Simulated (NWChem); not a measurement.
System: GaH₄OCl; SMILES of its parts O.[Cl][GaH2]

```xyz
7

Ga     0.5990    -0.4769     0.0495
H      1.0844    -1.0124    -1.3412
H      1.2694    -0.6381     1.4481
Cl    -0.6968     1.3209    -0.1148
O     -1.2099    -1.6074     0.2499
H     -1.8237    -0.8505     0.2252
H     -1.4143    -2.1376    -0.5320
```
Atoms are numbered in this order, from 1.

Program: NWChem. Geometry: optimised at PBE0/def2-SVP. GIAO values for the isolated, static molecule; σ is the absolute isotropic shielding, δ = σ(reference) − σ with the isolated reference molecule computed at the same levels (1H: tetramethylsilane, 17O: water).

Task: What does the run give for BHandHLYP/pcSseg-1? Quantities: σ Ga1 (ppm); δ H2 (ppm); δ H3 (ppm); σ Cl4 (ppm); δ O5 (ppm); δ H6 (ppm); δ H7 (ppm).

Result: 
* **σ Ga1 (ppm)**: 1502.9
* **δ H2 (ppm)**: 4.74
* **δ H3 (ppm)**: 4.82
* **σ Cl4 (ppm)**: 962.6
* **δ O5 (ppm)**: 49.2
* **δ H6 (ppm)**: 3.30
* **δ H7 (ppm)**: 3.15
